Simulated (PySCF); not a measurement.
**Two-dimensional NMR puzzle**

Compound of formula C2H8B3N3. Correlations simulated from computed shifts and couplings:

HSQC (one-bond C–H):
```tsv
δH	δC	$^{1}J$(C,H) (Hz)
6.64	150.4	176
5.51	100.7	167
4.60	100.7	172
```

COSY cross peaks (|J| ≥ 2 Hz):
```tsv
δH	δH	abs. J (Hz)	bonds
6.64	5.51	17.3	3
6.64	4.60	10.4	3
```

HMBC (two and three bonds, |J| ≥ 2.5 Hz):
```tsv
δH	δC [abs. J in Hz]
6.64	100.7 [4.3]
5.51	150.4 [4.6]
5.12	150.4 [5.7]
4.60	150.4 [4.4]
```

Single conformer, fast rotation and ring inversion assumed for equivalent nuclei, no solvent, no relativistic terms. J couplings at B3LYP/pcJ-1 (spin–dipole term only in couplings to heteroatoms); PBE0/pcSseg-1 with gauge-including orbitals; geometry from PBE0-D3(BJ)/def2-SVP; PySCF 2.14.

References, each an isolated molecule treated in the same way: TMS for $^{1}$H (31.27 ppm), $^{13}$C (184.41 ppm).

Exchangeable hydrogens are left out of these lists, and C,H couplings along chains are those of one rotamer, so weak HMBC peaks may be missing or extra.

Work out the connectivity.

Results:

SMILES C=CN1BNBNB1.

Numbering as in the mapped SMILES `[CH2:1]=[CH:2][N:3]1[BH:4][NH:5][BH:6][NH:7][BH:8]1` (H(Xn): hydrogen on atom n). Ha(C1) is cis to N3; Hb(C1) is trans to N3.

δC 150.4 is C2, an alkene carbon bearing nitrogen (δH 6.64). δC 100.7 is C1, a β carbon of an enol-ether or enamine type C=C (δH 5.51, 4.60). COSY links 6.64–5.51, 6.64–4.60.

The data come from this structure; uniqueness wasn't tested.

OH and NH positions are those of a molecule without intermolecular hydrogen bonds; in solution they move with solvent, concentration and temperature, and exchange usually removes their couplings. Hydrogens on boron are broadened and split by $^{11}$B (spin 3/2, 80 %) and 10B (spin 3). Unscaled 3J(H,H) at this level run about 10 % above measured values. Shifts are as computed. Against solution values, carbons near 30 ppm lie about +2 ppm off and those near 130 ppm about +5 ppm. Of 1313 compounds with measured shifts, 239 miss one by over three times the rms of a fit or turn the order of signals round; such compounds aren't used in these exercises.

Wall time of the runs with 16 atoms in the input: PBE0/pcSseg-1 NMR shielding, 23 s; B3LYP/pcJ-1 indirect spin-spin coupling, 91 s. They ran on one thread of Arm Neoverse V2. The times give a sense of scale, and aren't a controlled comparison. The hosts were shared with other jobs, which can slow a run.
